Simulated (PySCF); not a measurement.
PySCF job for C4H4ClF, SMILES C=C(F)/C=C\Cl, M06-2X/def2-TZVP. Geometry optimised at B3LYP-D3(BJ)/def2-SVP. The structure was generated by enumeration; whether it is a known compound was not checked. The values are those of a single conformer.

```python
import numpy as np
from pyscf import gto, scf, dft, lo
from pyscf.data import radii
from pyscf.prop.polarizability import rks as pol

mol = gto.M(
    atom='''
    C     0.10762270   -2.67072924    0.00000000
    C    -0.03868054   -1.33767998    0.00000000
    F    -1.27232764   -0.81275710   -0.00000000
    C     1.06223780   -0.38569176   -0.00000000
    C     1.04351362    0.95793919    0.00000000
    Cl   -0.35091729    1.98177591   -0.00000000
    H    -0.76678078   -3.32254845   -0.00000001
    H     1.10277183   -3.11468516    0.00000000
    H     2.05477251   -0.84420850    0.00000000
    H     1.97761765    1.52303637   -0.00000000
    ''',
    basis='def2-TZVP',
    charge=0,
    spin=0,
    symmetry=True,
    max_memory=1600,
    verbose=4,
)
mf = dft.RKS(mol, xc='m06-2x').density_fit(auxbasis='def2-universal-jkfit')
mf.grids.level = 4
mf.conv_tol = 1e-10
mf.max_cycle = 100
mf.kernel()
mf.analyze()

# [left out here: the lines that compute and print the populations, bond orders and multipoles]
```

Program output:

```
PySCF version 2.14.0

[INPUT] verbose = 4
[INPUT] num. atoms = 10
[INPUT] num. electrons = 54
[INPUT] charge = 0
[INPUT] spin (= nelec alpha-beta = 2S) = 0
[INPUT] symmetry True subgroup None
[INPUT] Mole.unit = angstrom
[INPUT] Symbol           X                Y                Z      unit          X                Y                Z       unit  Magmom
[INPUT]  1 C      0.107622700000  -2.670729240000   0.000000000000 AA    0.203377427786  -5.046946816468   0.000000000000 Bohr   0.0
[INPUT]  2 C     -0.038680540000  -1.337679980000   0.000000000000 AA   -0.073095626950  -2.527848804514   0.000000000000 Bohr   0.0
[INPUT]  3 F     -1.272327640000  -0.812757100000   0.000000000000 AA   -2.404350780314  -1.535888324796   0.000000000000 Bohr   0.0
[INPUT]  4 C      1.062237800000  -0.385691760000   0.000000000000 AA    2.007338521161  -0.728851794901   0.000000000000 Bohr   0.0
[INPUT]  5 C      1.043513620000   0.957939190000   0.000000000000 AA    1.971954949053   1.810242713088   0.000000000000 Bohr   0.0
[INPUT]  6 Cl    -0.350917290000   1.981775910000   0.000000000000 AA   -0.663137570475   3.745013710161   0.000000000000 Bohr   0.0
[INPUT]  7 H     -0.766780780000  -3.322548450000  -0.000000010000 AA   -1.449005671780  -6.278706606098  -0.000000018897 Bohr   0.0
[INPUT]  8 H      1.102771830000  -3.114685160000   0.000000000000 AA    2.083936736585  -5.885901916647   0.000000000000 Bohr   0.0
[INPUT]  9 H      2.054772510000  -0.844208500000   0.000000000000 AA    3.882957292185  -1.595322857030   0.000000000000 Bohr   0.0
[INPUT] 10 H      1.977617650000   1.523036370000   0.000000000000 AA    3.737155737606   2.878121617052   0.000000000000 Bohr   0.0

nuclear repulsion = 265.364329049781
point group symmetry = Cs
symmetry origin: [-5.75671198e-17  3.14954356e-09 -3.49949282e-10]
symmetry axis x: [1.00000000e+00 8.70451732e-10 1.91781494e-10]
symmetry axis y: [ 8.70451732e-10 -1.00000000e+00 -2.12417422e-10]
[...]
MO #192 (A' #132), energy= 4.84187864313528 occ= 0
MO #193 (A' #133), energy= 4.98406751541259 occ= 0
MO #194 (A' #134), energy= 5.1549268346094 occ= 0
MO #195 (A' #135), energy= 5.37891056081749 occ= 0
MO #196 (A" #61), energy= 6.91429053543351 occ= 0
MO #197 (A' #136), energy= 6.92380765991877 occ= 0
MO #198 (A" #62), energy= 7.02085936406539 occ= 0
MO #199 (A' #137), energy= 7.08198955337407 occ= 0
MO #200 (A" #63), energy= 7.24985262407941 occ= 0
MO #201 (A' #138), energy= 7.39010005664941 occ= 0
MO #202 (A' #139), energy= 7.521128610384 occ= 0
MO #203 (A" #64), energy= 8.3697956403275 occ= 0
MO #204 (A' #140), energy= 8.49491151090506 occ= 0
MO #205 (A" #65), energy= 8.76818231852514 occ= 0
MO #206 (A' #141), energy= 8.96417047396404 occ= 0
MO #207 (A' #142), energy= 8.99220797903058 occ= 0
MO #208 (A" #66), energy= 10.8040431718751 occ= 0
MO #209 (A' #143), energy= 10.864424690507 occ= 0
MO #210 (A' #144), energy= 11.3472383036048 occ= 0
MO #211 (A' #145), energy= 22.1740847984295 occ= 0
MO #212 (A' #146), energy= 22.3644386566515 occ= 0
MO #213 (A' #147), energy= 22.7288425134855 occ= 0
MO #214 (A' #148), energy= 22.9939249375038 occ= 0
MO #215 (A' #149), energy= 25.6530437592159 occ= 0
MO #216 (A' #150), energy= 57.4581798705209 occ= 0
 ** Mulliken pop on meta-lowdin orthogonal AOs  **
 ** Mulliken pop  **
pop of  0 C 1s            1.99995
pop of  0 C 2s            1.02306
pop of  0 C 3s            0.00383
pop of  0 C 4s            0.00080
pop of  0 C 5s            0.00009
pop of  0 C 2px           1.13030
pop of  0 C 2py           1.05861
pop of  0 C 2pz           1.06217
pop of  0 C 3px           0.00447
pop of  0 C 3py           0.00635
pop of  0 C 3pz           0.00608
pop of  0 C 4px           0.00040
pop of  0 C 4py           0.00111
pop of  0 C 4pz           0.00023
pop of  0 C 3dxy          0.00095
pop of  0 C 3dyz          0.00097
pop of  0 C 3dz^2         0.00222
pop of  0 C 3dxz          0.00010
pop of  0 C 3dx2-y2       0.00256
pop of  0 C 4dxy          0.00067
pop of  0 C 4dyz          0.00010
pop of  0 C 4dz^2         0.00005
pop of  0 C 4dxz          0.00006
pop of  0 C 4dx2-y2       0.00007
pop of  0 C 4f-3          0.00095
pop of  0 C 4f-2          0.00003
pop of  0 C 4f-1          0.00049
pop of  0 C 4f+0          0.00024
pop of  0 C 4f+1          0.00053
pop of  0 C 4f+2          0.00003
pop of  0 C 4f+3          0.00023
pop of  1 C 1s            1.99995
pop of  1 C 2s            0.91623
pop of  1 C 3s            0.00628
pop of  1 C 4s            0.00046
pop of  1 C 5s            0.00019
pop of  1 C 2px           0.73623
pop of  1 C 2py           1.01177
pop of  1 C 2pz           0.98990
pop of  1 C 3px           0.00929
pop of  1 C 3py           0.00679
pop of  1 C 3pz           0.00109
pop of  1 C 4px           0.00030
pop of  1 C 4py           0.00090
pop of  1 C 4pz           0.00007
pop of  1 C 3dxy          0.00232
pop of  1 C 3dyz          0.00277
pop of  1 C 3dz^2         0.00175
pop of  1 C 3dxz          0.00318
pop of  1 C 3dx2-y2       0.00243
pop of  1 C 4dxy          0.00064
pop of  1 C 4dyz          0.00000
pop of  1 C 4dz^2         0.00006
pop of  1 C 4dxz          0.00012
pop of  1 C 4dx2-y2       0.00065
pop of  1 C 4f-3          0.00075
pop of  1 C 4f-2          0.00011
pop of  1 C 4f-1          0.00079
pop of  1 C 4f+0          0.00052
pop of  1 C 4f+1          0.00046
pop of  1 C 4f+2          0.00008
pop of  1 C 4f+3          0.00050
pop of  2 F 1s            1.99999
pop of  2 F 2s            1.82691
pop of  2 F 3s            0.00431
pop of  2 F 4s            0.00052
pop of  2 F 5s            0.00002
pop of  2 F 2px           1.60063
pop of  2 F 2py           1.89886
pop of  2 F 2pz           1.92233
pop of  2 F 3px           0.00158
pop of  2 F 3py           0.00395
pop of  2 F 3pz           0.00223
pop of  2 F 4px           0.00025
pop of  2 F 4py           0.00031
pop of  2 F 4pz           0.00039
pop of  2 F 3dxy          0.00230
pop of  2 F 3dyz          0.00025
pop of  2 F 3dz^2         0.00115
pop of  2 F 3dxz          0.00130
pop of  2 F 3dx2-y2       0.00224
pop of  2 F 4dxy          0.00021
pop of  2 F 4dyz          0.00002
pop of  2 F 4dz^2         0.00012
pop of  2 F 4dxz          0.00010
pop of  2 F 4dx2-y2       0.00021
pop of  2 F 4f-3          0.00013
pop of  2 F 4f-2          0.00003
pop of  2 F 4f-1          0.00002
pop of  2 F 4f+0          0.00003
pop of  2 F 4f+1          0.00007
pop of  2 F 4f+2          0.00003
pop of  2 F 4f+3          0.00008
pop of  3 C 1s            1.99995
pop of  3 C 2s            0.97746
pop of  3 C 3s            0.00420
pop of  3 C 4s            0.00055
pop of  3 C 5s            0.00012
pop of  3 C 2px           1.07256
pop of  3 C 2py           1.04066
pop of  3 C 2pz           1.03204
pop of  3 C 3px           0.00473
pop of  3 C 3py           0.00521
pop of  3 C 3pz           0.00246
pop of  3 C 4px           0.00067
pop of  3 C 4py           0.00101
pop of  3 C 4pz           0.00001
pop of  3 C 3dxy          0.00119
pop of  3 C 3dyz          0.00169
pop of  3 C 3dz^2         0.00216
pop of  3 C 3dxz          0.00008
pop of  3 C 3dx2-y2       0.00155
pop of  3 C 4dxy          0.00049
pop of  3 C 4dyz          0.00010
pop of  3 C 4dz^2         0.00008
pop of  3 C 4dxz          0.00009
pop of  3 C 4dx2-y2       0.00062
pop of  3 C 4f-3          0.00096
pop of  3 C 4f-2          0.00005
pop of  3 C 4f-1          0.00064
pop of  3 C 4f+0          0.00029
pop of  3 C 4f+1          0.00049
pop of  3 C 4f+2          0.00012
pop of  3 C 4f+3          0.00034
pop of  4 C 1s            1.99995
pop of  4 C 2s            1.02051
pop of  4 C 3s            0.00466
pop of  4 C 4s            0.00108
pop of  4 C 5s            0.00009
pop of  4 C 2px           0.97532
pop of  4 C 2py           1.03701
pop of  4 C 2pz           1.03744
pop of  4 C 3px           0.00511
pop of  4 C 3py           0.00588
pop of  4 C 3pz           0.00285
pop of  4 C 4px           0.00100
pop of  4 C 4py           0.00125
pop of  4 C 4pz           0.00021
pop of  4 C 3dxy          0.00188
pop of  4 C 3dyz          0.00162
pop of  4 C 3dz^2         0.00269
pop of  4 C 3dxz          0.00133
pop of  4 C 3dx2-y2       0.00287
pop of  4 C 4dxy          0.00059
pop of  4 C 4dyz          0.00007
pop of  4 C 4dz^2         0.00008
pop of  4 C 4dxz          0.00003
pop of  4 C 4dx2-y2       0.00009
pop of  4 C 4f-3          0.00120
pop of  4 C 4f-2          0.00011
pop of  4 C 4f-1          0.00078
pop of  4 C 4f+0          0.00046
pop of  4 C 4f+1          0.00063
pop of  4 C 4f+2          0.00001
pop of  4 C 4f+3          0.00030
pop of  5 Cl 1s           1.99999
pop of  5 Cl 2s           1.99975
pop of  5 Cl 3s           1.85615
pop of  5 Cl 4s           0.00307
pop of  5 Cl 5s           0.00022
pop of  5 Cl 2px          1.99997
pop of  5 Cl 2py          1.99997
pop of  5 Cl 2pz          1.99998
pop of  5 Cl 3px          1.51057
pop of  5 Cl 3py          1.70867
pop of  5 Cl 3pz          1.91695
pop of  5 Cl 4px          0.00437
pop of  5 Cl 4py          0.00308
pop of  5 Cl 4pz          0.00142
pop of  5 Cl 5px          0.00022
pop of  5 Cl 5py          0.00017
pop of  5 Cl 5pz          0.00011
pop of  5 Cl 6px          0.00010
pop of  5 Cl 6py          0.00012
pop of  5 Cl 6pz          0.00003
pop of  5 Cl 3dxy         0.00756
pop of  5 Cl 3dyz         0.00189
pop of  5 Cl 3dz^2        0.00269
pop of  5 Cl 3dxz         0.00297
pop of  5 Cl 3dx2-y2      0.00200
pop of  5 Cl 4dxy         0.00012
pop of  5 Cl 4dyz         0.00001
pop of  5 Cl 4dz^2        0.00002
pop of  5 Cl 4dxz         0.00005
pop of  5 Cl 4dx2-y2      0.00037
pop of  5 Cl 4f-3         0.00038
pop of  5 Cl 4f-2         0.00019
pop of  5 Cl 4f-1         0.00010
pop of  5 Cl 4f+0         0.00012
pop of  5 Cl 4f+1         0.00016
pop of  5 Cl 4f+2         0.00003
pop of  5 Cl 4f+3         0.00028
pop of  6 H 1s            0.84967
pop of  6 H 2s            0.00578
pop of  6 H 3s            0.00283
pop of  6 H 2px           0.00051
pop of  6 H 2py           0.00033
pop of  6 H 2pz           0.00017
pop of  7 H 1s            0.85714
pop of  7 H 2s            0.00489
pop of  7 H 3s            0.00260
pop of  7 H 2px           0.00063
pop of  7 H 2py           0.00024
pop of  7 H 2pz           0.00021
pop of  8 H 1s            0.85111
pop of  8 H 2s            0.00513
pop of  8 H 3s            0.00268
pop of  8 H 2px           0.00070
pop of  8 H 2py           0.00021
pop of  8 H 2pz           0.00016
pop of  9 H 1s            0.84611
pop of  9 H 2s            0.00622
pop of  9 H 3s            0.00316
pop of  9 H 2px           0.00063
pop of  9 H 2py           0.00042
pop of  9 H 2pz           0.00013
 [note: PySCF takes these on meta-Lowdin orbitals]
 ** Mulliken atomic charges  **
charge of    0C =     -0.30770
charge of    1C =      0.30344
charge of    2F =     -0.27056
charge of    3C =     -0.15258
charge of    4C =     -0.10709
charge of    5Cl =     -0.02385
charge of    6H =      0.14072
charge of    7H =      0.13429
charge of    8H =      0.14001
charge of    9H =      0.14333
Dipole moment(X, Y, Z, Debye):  2.26856, -1.13611, -0.00000
Mulliken charges [-0.3734  0.3324 -0.1926 -0.2248 -0.1078 -0.0485  0.1552  0.1451  0.1511
  0.1633] spin [0. 0. 0. 0. 0. 0. 0. 0. 0. 0.]
lowdin charges [-0.1825 -0.3246  0.1893 -0.1858 -0.449   0.3783  0.1353  0.1354  0.1682
  0.1353] spin [0. 0. 0. 0. 0. 0. 0. 0. 0. 0.]
meta_lowdin charges [-0.3077  0.3034 -0.2706 -0.1526 -0.1071 -0.0238  0.1407  0.1343  0.14
  0.1433] spin [0. 0. 0. 0. 0. 0. 0. 0. 0. 0.]
IAO charges [-0.3643  0.3096 -0.279  -0.1875 -0.1551 -0.0024  0.1711  0.1625  0.1704
  0.1746] spin [0. 0. 0. 0. 0. 0. 0. 0. 0. 0.]
bond order C1-C2: Mayer 1.789, Wiberg (Lowdin) 2.026
bond order C1-F3: Mayer 0.013, Wiberg (Lowdin) 0.170
bond order C2-F3: Mayer 1.045, Wiberg (Lowdin) 1.702
bond order C1-C4: Mayer 0.007, Wiberg (Lowdin) 0.242
bond order C2-C4: Mayer 1.057, Wiberg (Lowdin) 1.257
bond order F3-C4: Mayer -0.032, Wiberg (Lowdin) 0.105
bond order C2-C5: Mayer -0.018, Wiberg (Lowdin) 0.224
bond order C4-C5: Mayer 1.828, Wiberg (Lowdin) 2.040
bond order C4-Cl6: Mayer 0.048, Wiberg (Lowdin) 0.202
bond order C5-Cl6: Mayer 1.169, Wiberg (Lowdin) 1.743
bond order C1-H7: Mayer 0.966, Wiberg (Lowdin) 0.885
bond order C2-H7: Mayer -0.003, Wiberg (Lowdin) 0.120
bond order C1-H8: Mayer 0.958, Wiberg (Lowdin) 0.880
bond order C2-H8: Mayer -0.006, Wiberg (Lowdin) 0.120
bond order C4-H9: Mayer 0.920, Wiberg (Lowdin) 0.795
bond order C5-H9: Mayer 0.013, Wiberg (Lowdin) 0.121
bond order C4-H10: Mayer -0.019, Wiberg (Lowdin) 0.119
bond order C5-H10: Mayer 0.957, Wiberg (Lowdin) 0.868
dipole / D [ 2.2686 -1.1361 -0.    ] traceless quadrupole (Buckingham) / D A [[ 2.8902 -0.0179  0.    ]
 [-0.0179  3.1275  0.    ]
 [ 0.      0.     -6.0178]]
ESP charges [-0.7095  0.454  -0.1737 -0.1893 -0.2591 -0.0142  0.2658  0.2486  0.1589
  0.2185]
Isotropic polarizability 65.751340026
Polarizability anisotropy 60.3077896313
```

The calculation finished and met its thresholds.

Cost: about 7 core-minutes (a rough figure).
